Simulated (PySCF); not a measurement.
# Dipole moment and polarisability of `C=CC(C=C)=CN=C`

Species: C₇H₉N.
Structure used (GFN2-xTB), in Å, numbered top down from 1:
```
atom  x, y, z in Å
C1     2.3688   -0.2376   -0.3677
C2     1.2222   -0.3900    0.2848
C3    -0.0538    0.1918   -0.1072
C4    -0.1300    1.4381   -0.8559
C5     0.7729    2.4120   -0.8237
C6    -1.2054   -0.4396    0.2344
N7    -1.1957   -1.5869    0.9773
C8    -2.2731   -2.1995    1.2258
H9     3.2706   -0.7241   -0.0359
H10    2.4463    0.3545   -1.2648
H11    1.1649   -1.0483    1.1409
H12   -1.0384    1.5756   -1.4305
H13    1.6646    2.3447   -0.2243
H14    0.6356    3.3234   -1.3807
H15   -2.1699   -0.0233   -0.0713
H16   -3.2571   -1.8858    0.8597
H17   -2.2295   -3.0929    1.8291
```

Level: PBE0/def2-SVPD (PySCF), static field, nuclei fixed, core orbitals frozen in the response. The polarisability tensor in these axes (au):

```
x   138.58  38.92 -22.41
y    38.92 118.40 -29.71
z   -22.41 -29.71  75.14
```

Q: Diagonalise the tensor; give its mean and Δα, where Δα² is half the sum of the squared differences of the eigenvalues.

A: Principal values 59.91, 91.21 and 180.99 au; mean 110.70 au = 16.40 Å³ = 18.25 × 10⁻⁴⁰ C²·m²/J; Δα = 108.86 au (98 % of the mean).

Q: What is the dipole moment, and where does it point?

A: (-1.11, 0.33, -0.38) D, 1.22 D in size, pointing from the negative to the positive side. Measured along this direction, the outermost atoms are H9 at the negative end and H16 at the positive end.

Q: What are the principal values of the traceless quadrupole moment, Θ = ½Σq(3rr − r²1), about the centre of nuclear charge?

A: -8.54, -0.60, 9.15 D·Å. The values depend on the origin, since the dipole doesn't vanish. The electronic extent ⟨r²⟩ about the same centre is 1192 bohr², a root-mean-square distance of 2.40 Å for the 58 electrons.

Q: Directions of the eigenvectors, and the extent of the frame along each?

A: Largest value along (0.73, 0.61, -0.32), where the nuclei span 7.01 Å; middle along (0.69, -0.67, 0.28), 4.90 Å; least along (0.05, 0.43, 0.90), 1.76 Å. The response follows the extents in order.

Q: What molar refraction does this α imply?

A: Lorentz–Lorenz: R = (4π/3)N_A α = 2.5225 cm³/(mol·Å³) × 16.40 Å³ = 41.4 cm³/mol, in the limit of long wavelengths.

Q: How large is μ²/3kT at 250 K beside α?

A: In Gaussian units μ²/3kT = 14.32 Å³ against 16.40 Å³, a ratio of 0.87; the Debye molar polarisation (4π/3)N_A(α + μ²/3kT) is 77.5 cm³/mol, leaving out the vibrational part.

The structure is a single GFN2-xTB conformer in the gas phase; no vibrational or solvent corrections.

These values come from a run that also computed excited states. Time: 18 s of wall time; peak memory 0.91 GiB. Hardware: one thread, AMD EPYC 9R45 (x86_64), no GPU, shared host with 192 logical CPUs at a one-minute load of 30.
